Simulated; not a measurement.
The multiplicity was assumed; other spin states weren't computed. def2 core potentials replace the inner electrons of Rh. The geometry has D9d symmetry (within 0.05 Å) and had no frequency check at the DFT level, so a distortion to lower symmetry isn't ruled out.

B3LYP has the VWN-RPA correlation part, as in Gaussian. 

# RhB18- drum (charge -1, multiplicity 1)

The numbers are results of B3LYP-D3(BJ)/def2-SVPD // PBE-D3(BJ)/def2-SVP, not measurements.

```yaml
HOMO: -1.54 eV
total_energy: -15172.18 eV
```

Bonds (Å): Rh1–B2 2.476, Rh1–B3 2.476, Rh1–B4 2.476, Rh1–B5 2.476, Rh1–B6 2.476, Rh1–B7 2.476, Rh1–B8 2.476, Rh1–B9 2.476, Rh1–B10 2.476, Rh1–B11 2.476, Rh1–B12 2.476, Rh1–B13 2.476, Rh1–B14 2.476, Rh1–B15 2.476, Rh1–B16 2.476, Rh1–B17 2.476, Rh1–B18 2.476, Rh1–B19 2.476, B2–B3 1.598, B2–B10 1.598, B2–B11 1.834, B2–B19 1.834, B3–B4 1.598, B3–B11 1.834, B3–B12 1.834, B4–B5 1.598, B4–B12 1.834, B4–B13 1.834, B5–B6 1.598, B5–B13 1.834, B5–B14 1.834, B6–B7 1.598, B6–B14 1.834, B6–B15 1.834, B7–B8 1.598, B7–B15 1.834, B7–B16 1.834, B8–B9 1.598, B8–B16 1.834, B8–B17 1.834, B9–B10 1.598, B9–B17 1.834, B9–B18 1.834, B10–B18 1.834, B10–B19 1.834, B11–B12 1.598, B11–B19 1.598, B12–B13 1.598, B13–B14 1.598, B14–B15 1.598, B15–B16 1.598, B16–B17 1.598, B17–B18 1.598, B18–B19 1.598. Bond angles (°): B2–Rh1–B3 37.6, B2–Rh1–B4 74.6, B2–Rh1–B5 109.5, B2–Rh1–B6 136.5, B2–Rh1–B7 136.5, B2–Rh1–B8 109.5, B2–Rh1–B9 74.6, B2–Rh1–B10 37.6, B2–Rh1–B11 43.5, B2–Rh1–B12 70.5, B2–Rh1–B13 105.4, B2–Rh1–B14 142.4, B2–Rh1–B15 180.0, B2–Rh1–B16 142.4, B2–Rh1–B17 105.4, B2–Rh1–B18 70.5, B2–Rh1–B19 43.5, B3–Rh1–B4 37.6, B3–Rh1–B5 74.6, B3–Rh1–B6 109.5, B3–Rh1–B7 136.5, B3–Rh1–B8 136.5, B3–Rh1–B9 109.5, B3–Rh1–B10 74.6, B3–Rh1–B11 43.5, B3–Rh1–B12 43.5, B3–Rh1–B13 70.5, B3–Rh1–B14 105.4, B3–Rh1–B15 142.4, B3–Rh1–B16 180.0, B3–Rh1–B17 142.4, B3–Rh1–B18 105.4, B3–Rh1–B19 70.5, B4–Rh1–B5 37.6, B4–Rh1–B6 74.6, B4–Rh1–B7 109.5, B4–Rh1–B8 136.5, B4–Rh1–B9 136.5, B4–Rh1–B10 109.5, B4–Rh1–B11 70.5, B4–Rh1–B12 43.5, B4–Rh1–B13 43.5, B4–Rh1–B14 70.5, B4–Rh1–B15 105.4, B4–Rh1–B16 142.4, B4–Rh1–B17 180.0, B4–Rh1–B18 142.4, B4–Rh1–B19 105.4, B5–Rh1–B6 37.6, B5–Rh1–B7 74.6, B5–Rh1–B8 109.5, B5–Rh1–B9 136.5, B5–Rh1–B10 136.5, B5–Rh1–B11 105.4, B5–Rh1–B12 70.5, B5–Rh1–B13 43.5, B5–Rh1–B14 43.5, B5–Rh1–B15 70.5, B5–Rh1–B16 105.4, B5–Rh1–B17 142.4, B5–Rh1–B18 180.0, B5–Rh1–B19 142.4, B6–Rh1–B7 37.6, B6–Rh1–B8 74.6, B6–Rh1–B9 109.5, B6–Rh1–B10 136.5, B6–Rh1–B11 142.4, B6–Rh1–B12 105.4, B6–Rh1–B13 70.5, B6–Rh1–B14 43.5, B6–Rh1–B15 43.5, B6–Rh1–B16 70.5, B6–Rh1–B17 105.4, B6–Rh1–B18 142.4, B6–Rh1–B19 180.0, B7–Rh1–B8 37.6, B7–Rh1–B9 74.6, B7–Rh1–B10 109.5, B7–Rh1–B11 180.0, B7–Rh1–B12 142.4, B7–Rh1–B13 105.4, B7–Rh1–B14 70.5, B7–Rh1–B15 43.5, B7–Rh1–B16 43.5, B7–Rh1–B17 70.5, B7–Rh1–B18 105.4, B7–Rh1–B19 142.4, B8–Rh1–B9 37.6, B8–Rh1–B10 74.6, B8–Rh1–B11 142.4, B8–Rh1–B12 180.0, B8–Rh1–B13 142.4, B8–Rh1–B14 105.4, B8–Rh1–B15 70.5, B8–Rh1–B16 43.5, B8–Rh1–B17 43.5, B8–Rh1–B18 70.5, B8–Rh1–B19 105.4, B9–Rh1–B10 37.6, B9–Rh1–B11 105.4, B9–Rh1–B12 142.4, B9–Rh1–B13 180.0, B9–Rh1–B14 142.4, B9–Rh1–B15 105.4, B9–Rh1–B16 70.5, B9–Rh1–B17 43.5, B9–Rh1–B18 43.5, B9–Rh1–B19 70.5, B10–Rh1–B11 70.5, B10–Rh1–B12 105.4, B10–Rh1–B13 142.4, B10–Rh1–B14 180.0, B10–Rh1–B15 142.4, B10–Rh1–B16 105.4, B10–Rh1–B17 70.5, B10–Rh1–B18 43.5, B10–Rh1–B19 43.5, B11–Rh1–B12 37.6, B11–Rh1–B13 74.6, B11–Rh1–B14 109.5, B11–Rh1–B15 136.5, B11–Rh1–B16 136.5, B11–Rh1–B17 109.5, B11–Rh1–B18 74.6, B11–Rh1–B19 37.6, B12–Rh1–B13 37.6, B12–Rh1–B14 74.6, B12–Rh1–B15 109.5, B12–Rh1–B16 136.5, B12–Rh1–B17 136.5, B12–Rh1–B18 109.5, B12–Rh1–B19 74.6, B13–Rh1–B14 37.6, B13–Rh1–B15 74.6, B13–Rh1–B16 109.5, B13–Rh1–B17 136.5, B13–Rh1–B18 136.5, B13–Rh1–B19 109.5, B14–Rh1–B15 37.6, B14–Rh1–B16 74.6, B14–Rh1–B17 109.5, B14–Rh1–B18 136.5, B14–Rh1–B19 136.5, B15–Rh1–B16 37.6, B15–Rh1–B17 74.6, B15–Rh1–B18 109.5, B15–Rh1–B19 136.5, B16–Rh1–B17 37.6, B16–Rh1–B18 74.6, B16–Rh1–B19 109.5, B17–Rh1–B18 37.6, B17–Rh1–B19 74.6, B18–Rh1–B19 37.6, Rh1–B2–B3 71.2, Rh1–B2–B10 71.2, Rh1–B2–B11 68.3, Rh1–B2–B19 68.3, B3–B2–B10 140.0, B3–B2–B11 64.2, B3–B2–B19 112.5, B10–B2–B11 112.5, B10–B2–B19 64.2, B11–B2–B19 51.7, Rh1–B3–B2 71.2, Rh1–B3–B4 71.2, Rh1–B3–B11 68.3, Rh1–B3–B12 68.3, B2–B3–B4 140.0, B2–B3–B11 64.2, B2–B3–B12 112.5, B4–B3–B11 112.5, B4–B3–B12 64.2, B11–B3–B12 51.7, Rh1–B4–B3 71.2, Rh1–B4–B5 71.2, Rh1–B4–B12 68.3, Rh1–B4–B13 68.3, B3–B4–B5 140.0, B3–B4–B12 64.2, B3–B4–B13 112.5, B5–B4–B12 112.5, B5–B4–B13 64.2, B12–B4–B13 51.7, Rh1–B5–B4 71.2, Rh1–B5–B6 71.2, Rh1–B5–B13 68.3, Rh1–B5–B14 68.3, B4–B5–B6 140.0, B4–B5–B13 64.2, B4–B5–B14 112.5, B6–B5–B13 112.5, B6–B5–B14 64.2, B13–B5–B14 51.7, Rh1–B6–B5 71.2, Rh1–B6–B7 71.2, Rh1–B6–B14 68.3, Rh1–B6–B15 68.3, B5–B6–B7 140.0, B5–B6–B14 64.2, B5–B6–B15 112.5, B7–B6–B14 112.5, B7–B6–B15 64.2, B14–B6–B15 51.7, Rh1–B7–B6 71.2, Rh1–B7–B8 71.2, Rh1–B7–B15 68.3, Rh1–B7–B16 68.3, B6–B7–B8 140.0, B6–B7–B15 64.2, B6–B7–B16 112.5, B8–B7–B15 112.5, B8–B7–B16 64.2, B15–B7–B16 51.7, Rh1–B8–B7 71.2, Rh1–B8–B9 71.2, Rh1–B8–B16 68.3, Rh1–B8–B17 68.3, B7–B8–B9 140.0, B7–B8–B16 64.2, B7–B8–B17 112.5, B9–B8–B16 112.5, B9–B8–B17 64.2, B16–B8–B17 51.7, Rh1–B9–B8 71.2, Rh1–B9–B10 71.2, Rh1–B9–B17 68.3, Rh1–B9–B18 68.3, B8–B9–B10 140.0, B8–B9–B17 64.2, B8–B9–B18 112.5, B10–B9–B17 112.5, B10–B9–B18 64.2, B17–B9–B18 51.7, Rh1–B10–B2 71.2, Rh1–B10–B9 71.2, Rh1–B10–B18 68.3, Rh1–B10–B19 68.3, B2–B10–B9 140.0, B2–B10–B18 112.5, B2–B10–B19 64.2, B9–B10–B18 64.2, B9–B10–B19 112.5, B18–B10–B19 51.7, Rh1–B11–B2 68.3, Rh1–B11–B3 68.3, Rh1–B11–B12 71.2, Rh1–B11–B19 71.2, B2–B11–B3 51.7, B2–B11–B12 112.5, B2–B11–B19 64.2, B3–B11–B12 64.2, B3–B11–B19 112.5, B12–B11–B19 140.0, Rh1–B12–B3 68.3, Rh1–B12–B4 68.3, Rh1–B12–B11 71.2, Rh1–B12–B13 71.2, B3–B12–B4 51.7, B3–B12–B11 64.2, B3–B12–B13 112.5, B4–B12–B11 112.5, B4–B12–B13 64.2, B11–B12–B13 140.0, Rh1–B13–B4 68.3, Rh1–B13–B5 68.3, Rh1–B13–B12 71.2, Rh1–B13–B14 71.2, B4–B13–B5 51.7, B4–B13–B12 64.2, B4–B13–B14 112.5, B5–B13–B12 112.5, B5–B13–B14 64.2, B12–B13–B14 140.0, Rh1–B14–B5 68.3, Rh1–B14–B6 68.3, Rh1–B14–B13 71.2, Rh1–B14–B15 71.2, B5–B14–B6 51.7, B5–B14–B13 64.2, B5–B14–B15 112.5, B6–B14–B13 112.5, B6–B14–B15 64.2, B13–B14–B15 140.0, Rh1–B15–B6 68.3, Rh1–B15–B7 68.3, Rh1–B15–B14 71.2, Rh1–B15–B16 71.2, B6–B15–B7 51.7, B6–B15–B14 64.2, B6–B15–B16 112.5, B7–B15–B14 112.5, B7–B15–B16 64.2, B14–B15–B16 140.0, Rh1–B16–B7 68.3, Rh1–B16–B8 68.3, Rh1–B16–B15 71.2, Rh1–B16–B17 71.2, B7–B16–B8 51.7, B7–B16–B15 64.2, B7–B16–B17 112.5, B8–B16–B15 112.5, B8–B16–B17 64.2, B15–B16–B17 140.0, Rh1–B17–B8 68.3, Rh1–B17–B9 68.3, Rh1–B17–B16 71.2, Rh1–B17–B18 71.2, B8–B17–B9 51.7, B8–B17–B16 64.2, B8–B17–B18 112.5, B9–B17–B16 112.5, B9–B17–B18 64.2, B16–B17–B18 140.0, Rh1–B18–B9 68.3, Rh1–B18–B10 68.3, Rh1–B18–B17 71.2, Rh1–B18–B19 71.2, B9–B18–B10 51.7, B9–B18–B17 64.2, B9–B18–B19 112.5, B10–B18–B17 112.5, B10–B18–B19 64.2, B17–B18–B19 140.0, Rh1–B19–B2 68.3, Rh1–B19–B10 68.3, Rh1–B19–B11 71.2, Rh1–B19–B18 71.2, B2–B19–B10 51.7, B2–B19–B11 64.2, B2–B19–B18 112.5, B10–B19–B11 112.5, B10–B19–B18 64.2, B11–B19–B18 140.0.
Charge -1, spin multiplicity 1.
